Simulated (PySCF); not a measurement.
Geometry:
```
atom   x (Å)   y (Å)   z (Å)
  W1  -0.337   0.013  -0.370
  C2  -1.181   0.627   1.719
  C3   0.152   1.126   1.675
  C4   1.027   0.011   1.600
  C5   0.250  -1.179   1.590
  C6  -1.122  -0.800   1.670
  H7  -2.084   1.230   1.808
  H8   0.449   2.173   1.711
  H9   2.114   0.059   1.539
 H10   0.637  -2.196   1.556
 H11  -1.970  -1.481   1.718
 C12   1.758   0.056  -1.327
 H13   1.764   0.029  -2.424
 H14   2.315  -0.819  -0.963
 H15   2.278   0.971  -1.006
 C16  -0.261   1.608  -1.562
 O17  -0.176   2.554  -2.210
 C18  -2.173   0.011  -1.147
 O19  -3.241   0.005  -1.577
 C20  -0.239  -1.530  -1.624
 O21  -0.145  -2.453  -2.303
```

Geometry: PBE0-D3(BJ)/def2-SVP; GIAO shifts from PySCF, gas phase, scalar relativity only through the core potential, averaged over equivalent atoms.

At PBE0/pcSseg-1 (def2-TZVP on W) (284 basis functions):
```
           atoms  δ (ppm)
             C18    256.9
         C16/C20    239.7
  C2/C3/C4/C5/C6     95.9
             C12    -14.8
H7/H8/H9/H10/H11     5.14
     H13/H14/H15    -0.04
             O19    499.1
         O17/O21    446.9
```

References, each an isolated molecule treated in the same way: TMS for ¹³C (184.41 ppm), ¹H (31.27 ppm); ¹⁷O (334.56 ppm) against H2O.

What do these become at KT2/pcSseg-1 (def2-TZVP on W)?

Answers


| atoms | δ at KT2/pcSseg-1 (def2-TZVP on W) | change |
| --- | --- | --- |
| C18 | 231.5 | -25.4 |
| C16/C20 | 215.9 | -23.8 |
| C2/C3/C4/C5/C6 | 88.4 | -7.5 |
| C12 | -11.9 | +2.9 |
| H7/H8/H9/H10/H11 | 5.04 | -0.10 |
| H13/H14/H15 | 0.15 | +0.19 |
| O19 | 470.5 | -28.6 |
| O17/O21 | 424.0 | -22.9 |

References, each an isolated molecule treated in the same way: TMS for ¹³C (σref 183.22), ¹H (σref 31.18); H2O for ¹⁷O (σref 330.66).

The largest change is at O19 (oxygen bonded to C). Cost: 284 basis functions. The order of the carbon signals is the same at both levels.

W is described by an effective core potential, so it has no shielding of its own here; spin–orbit effects on the atoms bonded to it, which can be large, are absent, and the values of these neighbours are rough. The averaged C atoms aren't alike in the static structure (σ from 72 to 96 ppm); the average presumes fast exchange among these sites. Unscaled 17O shifts of doubly bonded oxygen tend to come out too high, by tens of ppm or more. Experimental scales use liquid or dissolved standards, which lie at an offset from isolated H2O (liquid H2O: subtract about 36 ppm).

Wall time of the runs with 21 atoms in the input: KT2/pcSseg-1 W:def2-TZVP NMR shielding, 69 s; PBE0/pcSseg-1 W:def2-TZVP NMR shielding, 72 s. They ran on 2 threads of Intel Xeon Platinum 8488C. This isn't a like-for-like benchmark. The hosts were shared, so the times are rough.
